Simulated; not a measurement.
Reaction (formal exchange of groups at the Al–C bond): `[CH3][Al]1[CH2][O]1` + `NBCF` → `N[BH][Al]1[CH2][O]1` + `CCF`

Program: an electronic-structure code. Geometries: PBE0-D4/def2-TZVP. ΔE: electronic, gas phase. CCSD(T)/CBS is the MP2 limit (def2-TZVPP, def2-QZVPP) plus CCSD(T) − MP2 in def2-TZVPP, frozen cores. Functionals use def2-TZVPP. One conformer a species, not always the lowest.

| level | ΔE (eV) |
| --- | --- |
| PBE-D4 | 0.48 |
| CAM-B3LYP-D4 | 0.60 |
| BHLYP | 0.59 |
| RPA@PBE/def2-TZVPP | 0.47 |

Question: What does CCSD(T)/CBS give? (An estimate is asked.)

Answer: the program gave: +0.56 eV. The listed levels differ from it by -0.08, 0.04, 0.03, -0.09 eV.

Largest T1 diagnostic among the species: 0.017.

Leaving LDA and LC-ωPBE aside and taking each functional with its dispersion term where it has one, the values, not all of them listed here, spread over 0.15 eV, from revPBE-D4 to ωB97M-V. LDA lies +0.05 eV from PBE without D4. From BLYP to BHLYP (50 % exact exchange), in def2-TZVPP and without D4, ΔE moves by +0.06 eV. At CCSD(T), def2-SVP lies −0.13 eV from the extrapolated value and def2-TZVPP −0.03 eV.

CCSD(T)/CBS has its own doubt, a few kJ/mol and more with outer-core shells, so smaller differences from it don't rank the levels.

Wall times of runs on species here (8 to 10 atoms): revPBE-D4/def2-TZVPP single point (4 runs), 1.3 to 3.4 s each; PBE0-D4/def2-TZVP vibrational analysis (4 runs), 30 s to 3.8 min each. They ran on 2 threads of Arm Neoverse V1 or Arm Neoverse V2 (where recorded). Some hosts were shared, and the program was a development build.
